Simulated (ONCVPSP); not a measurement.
Building the ONCV potential for Mn (LDA (Perdew-Zunger), scalar-relativistic).

```
Element                 : manganese (Mn)
Generator               : ONCVPSP 4.0.1
Type                    : optimised norm-conserving Vanderbilt (ONCV)
Functional              : LDA (Perdew-Zunger)
Relativity              : scalar-relativistic
Frozen core             : [Ne] 3s2
Valence charge          : 13
Reference configuration : 3p6 3d5 4s2
Partial waves           : 4s: rc 2.15 bohr, ncon 4, nbas 8, qcut 3.7 1/bohr, 1 projector; 3p: rc 1.25 bohr, ncon 4, nbas 8, qcut 10.7 1/bohr, 1 projector; 3d: rc 1.65 bohr, ncon 3, nbas 7, qcut 11.6 1/bohr, 3 projectors, debl 3.8 Ha
Local potential         : polynomial inside 0.90 bohr (lpopt 5, dvloc0 1 Ha)
Core correction         : Teter function, fcfact 2.25, rcfact 1.3
```

All-electron outer shells of the reference configuration (LDA (Perdew-Zunger), scalar-relativistic, ld1.x):

```tsv
shell	level (eV)	outermost node (bohr)	outermost maximum (bohr)
3s	-85.40	0.34	0.74
3p	-54.49	0.31	0.75
3d	-7.01	–	0.75
4s	-5.29	1.06	2.47
```

Calculated quality:

| Property | Result |
| --- | --- |
| Cutoffs needed | 43 Ha and 49 Ha (the cutoffs (Ha) at which the residual kinetic energy of the hardest occupied pseudo-wave falls to 1 and 0.1 mHa per electron) |
| Ghost test | ghosts flagged at negative energy: s at -188.8 eV; no localised positive-energy state flagged; a true bound ghost makes a file unfit for plane-wave use |
| Configuration tests | 3 of 4 tests not solved or not reliable |
| rms error of d²Exc/dni dnj | 4.80 mHa without and 3.83 mHa with the model core |

Generation and tests took about 2.4 s on one core of a shared server CPU.
